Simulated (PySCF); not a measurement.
Ga(Cl)(Me)(OH) (CH₄ClGaO), SMILES [CH3][Ga]([OH])[Cl]. Atoms are numbered in the order given.

```xyz
8

Ga    -0.2724     0.0103     0.1585
Cl     1.5973    -0.0409    -0.9466
C     -0.6585    -1.1697     1.6609
H     -0.6637    -2.2153     1.3175
H     -1.6386    -0.9209     2.0919
H      0.1214    -1.0623     2.4296
O     -1.4343     1.2311    -0.4298
H     -1.1049     1.7428    -1.1847
```

Geometry optimised at TPSSh-D3(BJ)/def2-SVP. The structure was generated by enumeration; whether it is a known compound was not checked. The values are those of a single conformer.

These are r2SCAN/def2-TZVP in PySCF values and carry that method's errors.

ESP charges are fitted to the potential on shells at 1.4 to 2.0 van der Waals radii. Atomic charges (e):

```csv
atom,Löwdin,meta-Löwdin,Mulliken,IAO,ESP fit
Ga1,-0.06,0.81,0.61,0.95,0.78
Cl2,0.14,-0.32,-0.31,-0.34,-0.34
C3,-0.48,-0.57,-0.51,-0.74,-0.64
H4,0.14,0.15,0.15,0.18,0.16
H5,0.14,0.15,0.15,0.17,0.19
H6,0.14,0.15,0.15,0.18,0.16
O7,-0.20,-0.70,-0.55,-0.75,-0.67
H8,0.18,0.34,0.32,0.36,0.36
```
